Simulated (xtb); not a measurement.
Species: HBCl, SMILES `[BH-]Cl` (charge -1, multiplicity 1).

Q: Give a relaxed geometry from GFN2-xTB in xtb 6.7.1.

A: The relaxation of the singlet ends at a bent minimum (no imaginary frequencies).
Z-matrix (Å, degrees):
```
B
H 1 1.2577
Cl 1 1.9432 2 101.39
```
